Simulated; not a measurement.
Problem. Calculated with a radial shooting solver on a logarithmic mesh with Libxc functionals: non-relativistic Kohn-Sham, LDA (Slater exchange, Perdew-Wang correlation), spin-polarised, spherical densities, point nucleus; open shells are filled with parallel spins first (spin-orbit coupling, left out, can overturn this in heavy ions). Response by self-consistent Sternheimer equations with the Hartree and adiabatic LDA kernel. For heavy and open-shell atoms this level of theory can miss by tens of per cent. Rank Lr, Fr, No, K2+, O, Ho, Si2+, At (NIST ground configurations) by static dipole polarisability, largest first.

Solution. Fr 479.1, No 207.8, Lr 191.7, Ho 181.3, At 41.66, Si2+ 11.31, O 5.995, K2+ 4.012 bohr^3.

Time and hardware: 8 timed runs behind this took 0.23 to 4.1 s of wall time each (median 1.5 s), on one thread (processor not recorded).
